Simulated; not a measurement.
Sg+, configuration [Rn] 5f14 6d3 7s2. Method: scalar-relativistic Kohn-Sham, revPBE, spin-unpolarised, spherical densities, finite nucleus; Fermi nuclear charge, rms radius 5.97 fm (estimated from 0.836 A^(1/3) + 0.57 fm); computed with a radial shooting solver on a logarithmic mesh with Libxc functionals.

Radial electron density D(r) = 4 pi r^2 rho(r):

```
   r/bohr * D(r) (the largest magnitude, 217, reaches the edge; | marks zero)
 0.001036 |            *
 0.001416 |                 *
 0.001934 |                      *
 0.002642 |                             *
 0.003609 |                                   *
 0.004931 |                                       *
 0.006736 |                                        *
 0.009203 |                                     *
  0.01257 |                                  *
  0.01718 |                                    *
  0.02346 |                                              *
  0.03206 |                                                      *
  0.04379 |                                                  *
  0.05983 |                                           *
  0.08174 |                                                  *
   0.1117 |                                                   *
   0.1525 |                                     *
   0.2084 |                                       *
   0.2847 |                                  *
   0.3921 |                 *
   0.5357 |               *
   0.7318 |           *
   0.9997 |      *
    1.366 |  *
    1.866 |*
    2.549 |*
    3.482 *
    4.758 *
      6.5 *
    8.879 *
```

D(r) has 5 maxima, at r = 0.00617, 0.0342, 0.0982, 0.233, 0.536 bohr, and minima at 0.0136, 0.0603, 0.168, 0.456 bohr, inside which lie 1.80, 10.60, 30.23, 63.06 electrons.

Run time: the run behind this took 0.19 s of wall time on one thread (processor not recorded).
